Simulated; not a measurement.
Trend from O to Po: ionisation energy by Delta-SCF between NIST ground configurations, and size. Calculated with a radial shooting solver on a logarithmic mesh with Libxc functionals: scalar-relativistic Kohn-Sham, BLYP, spin-unpolarised, spherical densities, point nucleus.

| species | configuration | IE (eV) | NIST (eV) | kind | -e(HOMO) (eV) | outermost | <r> outermost (bohr) | r at 0.001 e/bohr^3 (bohr) |
|---|---|---|---|---|---|---|---|---|
| O | [He] 2s2 2p4 | 16.428 | 13.618 | exp. | 9.023 (2p) | 2p | 1.27 | 3.30 |
| S | [Ne] 3s2 3p4 | 11.619 | 10.360 | exp. | 6.865 (3p) | 3p | 2.08 | 4.10 |
| Se | [Ar] 3d10 4s2 4p4 | 10.705 | 9.752 | exp. | 6.369 (4p) | 4p | 2.31 | 4.30 |
| Te | [Kr] 4d10 5s2 5p4 | 9.577 | 9.010 | exp. | 5.795 (5p) | 5p | 2.68 | 4.64 |
| Po | [Hg] 6p4 | 9.080 | 8.418 | exp. | 5.482 (6p) | 6p | 2.84 | 4.76 |

Reference values: NIST Atomic Spectra Database (exp. = measured, semi-emp. = semi-empirical, theory = theoretical value adopted there). Spin polarisation and multiplet splitting are left out, so open shells lie too high by an amount that depends on their filling. Spin-orbit splitting is averaged out at the scalar-relativistic level.

Beside tabulated values, note that spin-unpolarised runs miss the spin-polarisation part of the exchange energy of open shells, and scalar-relativistic runs lack spin-orbit coupling.

Timing: 10 timed runs behind this took 0.04 to 0.16 s of wall time each (median 0.09 s), on one thread (processor not recorded).
